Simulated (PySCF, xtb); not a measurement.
C₆H₅O, SMILES [c]1cc(O)ccc1, multiplicity 2. Other conformers were not sampled.

Harmonic wavenumbers (cm⁻¹) from GFN2-xTB (xtb) at its own minimum, in rising order: 204, 377, 383, 394, 479, 485, 582, 615, 749, 802, 835, 853, 894, 964, 1072, 1097, 1130, 1166, 1202, 1265, 1305, 1415, 1460, 1528, 1614, 3050, 3068, 3091, 3097, 3515.

Problem. What does PBE-D3(BJ)/def2-SVP (PySCF 2.14.0) give at its own minimum? (The exact figures need the calculation; the answer reports its results.)

Solution. 218, 386, 401, 416, 508, 514, 601, 645, 714, 803, 807, 828, 933, 957, 1026, 1051, 1123, 1143, 1213, 1281, 1368, 1423, 1471, 1560, 1624, 3095, 3111, 3119, 3128, 3698. Paired by order, the mean absolute difference is 30 cm⁻¹ and the zero-point energies are 55.3 and 56.0 kcal/mol.
